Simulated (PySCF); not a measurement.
C₅H₈O, SMILES `O(/C=C/C=C)C` (C–C–C–C torsion -180°, C–C–O–C torsion 0°), neutral singlet in the gas phase. 

Cartesian coordinates (Å):
SMILES: C=C/C=C/OC
```xyz
14

C     -1.9440    -1.0174    -1.7405
C     -1.6235    -0.5718    -0.5229
C     -0.3119    -0.1082    -0.1244
C     -0.0640     0.3263     1.1199
O      1.0988     0.7827     1.6268
C      2.2206     0.8198     0.7567
H     -1.2120    -1.0612    -2.5386
H     -2.9456    -1.3502    -1.9745
H     -2.3934    -0.5467     0.2442
H      0.4704    -0.1245    -0.8731
H     -0.8392     0.3468     1.8768
H      3.0476     1.2115     1.3432
H      2.0300     1.4753    -0.0976
H      2.4662    -0.1823     0.3943
```
Charge 0, spin multiplicity 1.

All levels are single points at this geometry (B3LYP-D3(BJ)/def2-TZVP); Pople sets use spherical d functions. Orbital energies aren't observables, and empty levels follow the basis.

| level | HOMO (eV) | LUMO (eV) | gap (eV) | dipole (D) | vertical IE, Delta-SCF (eV) |
|---|---|---|---|---|---|
| B3LYP-D3(BJ)/def2-TZVP in PySCF | -5.84 | -0.50 | 5.35 | 1.25 | 7.96 |
| BP86/6-31G* in PySCF | -4.75 | -0.87 | 3.88 | 1.33 | – |
| PBE/6-31G* in PySCF | -4.64 | -0.77 | 3.88 | 1.33 | 7.61 |
| SVWN5/6-31G* in PySCF | -4.80 | -0.97 | 3.84 | 1.34 | 7.83 |
| HF/3-21G in PySCF | -8.06 | 3.90 | 11.96 | 1.19 | – |
| HF/STO-3G in PySCF | -6.19 | 6.96 | 13.15 | 0.91 | – |
